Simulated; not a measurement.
Cost and result for the atomization energy of `C[As]1CS1` (9 atoms, 9 bonds).

Cartesian coordinates in Å:
```
C 1.3309 0.1062 0.5353
As 0.3857 -0.4096 -1.1122
C -1.4177 0.1390 -0.5818
S -1.2642 -1.6210 -0.2426
H 0.6470 0.0954 1.3831
H 2.1444 -0.5974 0.7149
H 1.7529 1.1054 0.4028
H -1.4853 0.7827 0.2899
H -2.0936 0.3993 -1.3893
```

The species carries charge 0 and has multiplicity 1. Correlated methods include outer-core shells of As, which these sets cover unevenly. Scalar relativity is left out up to krypton. The structure was optimised at the PBE0-D4/def2-TZVP level. Program: an electronic-structure code. All runs use 4 threads of a server CPU on a shared host. Times are those of one run each, without the atoms' runs, and a repeat can differ threefold. Electronic energies, without spin–orbit coupling; frozen cores. CCSD(T)/CBS adds CCSD(T) − MP2 in def2-TZVPP to the MP2 limit, and its time is that of the two runs behind it. T1 = 0.011. With those shells the extrapolation isn't a true limit.

CCSD(T)/CBS is a level of theory with its own doubt, some kJ/mol a heavy atom from the limit and from the frozen cores, so smaller differences don't rank the functionals.

```json
{"level": "LDA (SPW92)/def2-TZVPP", "functions": "222", "wall time": "1.1 s", "atomization (kcal/mol)": "871.0", "difference from CCSD(T)/CBS": "119.4", "per bond": "13.3"}
{"level": "revPBE-D4/def2-TZVPP", "functions": "222", "wall time": "1.7 s", "atomization (kcal/mol)": "754.9", "difference from CCSD(T)/CBS": "3.3", "per bond": "0.4"}
{"level": "PBE0-D4/def2-TZVPP", "functions": "222", "wall time": "2.6 s", "atomization (kcal/mol)": "757.6", "difference from CCSD(T)/CBS": "6.0", "per bond": "0.7"}
{"level": "CAM-B3LYP-D4/def2-TZVPP", "functions": "222", "wall time": "2.9 s", "atomization (kcal/mol)": "750.5", "difference from CCSD(T)/CBS": "-1.1", "per bond": "-0.1"}
{"level": "CCSD(T)/def2-SVP", "functions": "103", "wall time": "4 s", "atomization (kcal/mol)": "695.5", "difference from CCSD(T)/CBS": "-56.1", "per bond": "-6.2"}
{"level": "PBE-QIDH/def2-TZVPP", "functions": "222", "wall time": "4.5 s", "atomization (kcal/mol)": "748.7", "difference from CCSD(T)/CBS": "-2.9", "per bond": "-0.3"}
{"level": "r2SCANh-D4/def2-TZVPP", "functions": "222", "wall time": "4.6 s", "atomization (kcal/mol)": "751.1", "difference from CCSD(T)/CBS": "-0.5", "per bond": "-0.1"}
{"level": "ωB97X-V/def2-TZVPP", "functions": "222", "wall time": "6.5 s", "atomization (kcal/mol)": "757.1", "difference from CCSD(T)/CBS": "5.5", "per bond": "0.6"}
{"level": "B97M-V/def2-TZVPP", "functions": "222", "wall time": "7.5 s", "atomization (kcal/mol)": "759.0", "difference from CCSD(T)/CBS": "7.4", "per bond": "0.8"}
{"level": "ωB97M-V/def2-TZVPP (with forces)", "functions": "222", "wall time": "9.5 s", "atomization (kcal/mol)": "754.2", "difference from CCSD(T)/CBS": "2.6", "per bond": "0.3"}
{"level": "MP2/def2-QZVPP", "functions": "423", "wall time": "19 s", "atomization (kcal/mol)": "752.7", "difference from CCSD(T)/CBS": "1.1", "per bond": "0.1"}
{"level": "CCSD(T)/def2-TZVPP", "functions": "222", "wall time": "95 s", "atomization (kcal/mol)": "730.8", "difference from CCSD(T)/CBS": "-20.8", "per bond": "-2.3"}
{"level": "CCSD(T)/CBS(def2)", "functions": "–", "wall time": "110 s", "atomization (kcal/mol)": "751.6", "difference from CCSD(T)/CBS": "0.0", "per bond": "0.0"}
```

At CCSD(T), def2-SVP lies −56.0 kcal/mol from the extrapolated value and def2-TZVPP −20.8 kcal/mol: correlation converges slowly with the basis, and small sets miss more of it in the bonded molecule than in its fragments. From r2SCAN to r2SCAN0 (25 % exact exchange), in def2-TZVPP and without D4, the atomization energy moves by −12.4 kcal/mol: exact exchange takes away binding that semilocal exchange gives to molecules. The D4 term adds +8.6 kcal/mol with B3LYP and +4.4 kcal/mol with PBE0; it sums over pairs of atoms, weighted by their polarisabilities, and B3LYP, whose exchange is more repulsive, gets the larger term.

B3LYP here is the variant with VWN-RPA as its local correlation; programs differ in this.
